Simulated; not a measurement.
The same ligand exchange along the group Ti, Zr, Hf.

Isolated molecules relaxed with PBE0-D4/def2-TZVP; ΔE leaves out vibrations. CCSD(T)/CBS adds triple-zeta CCSD(T) − MP2 to the extrapolated MP2 energy (def2 sets, frozen cores). This one scheme is used for every species. Functionals use def2-TZVPP. def2 core potentials past Kr. For Hf, Ti, Zr outer-core shells are correlated without core-valence functions, which leaves a few kJ/mol of doubt a bond. Scalar relativity is left out up to krypton. One conformer a species, not always the lowest.

| reaction | LDA (SPW92) (kJ/mol) | CCSD(T)/CBS(def2) (kJ/mol) |
| --- | --- | --- |
| `C[N](C)[Ti]([OH])([N](C)C)[N](C)C` + HCl → `C[N](C)[Ti]([Cl])([N](C)C)[N](C)C` + H₂O | -60 | -71 |
| `C[N](C)[Zr]([OH])([N](C)C)[N](C)C` + HCl → `C[N](C)[Zr]([Cl])([N](C)C)[N](C)C` + H₂O | -63 | -70 |
| `C[N](C)[Hf]([OH])([N](C)C)[N](C)C` + HCl → `C[N](C)[Hf]([Cl])([N](C)C)[N](C)C` + H₂O | -56 | -65 |

Largest T1 diagnostic: 0.022, for `C[N](C)[Ti]([Cl])([N](C)C)[N](C)C`.

Wall-clock times of runs on species here: CCSD(T)/def2-TZVPP single point (8 runs), 0.25 s to 3.2 min each. They ran on 2 to 11 threads of AMD EPYC 7R13 (where recorded), plus one NVIDIA H100 GPU for 6 of the runs. Some shared hosts; development build.
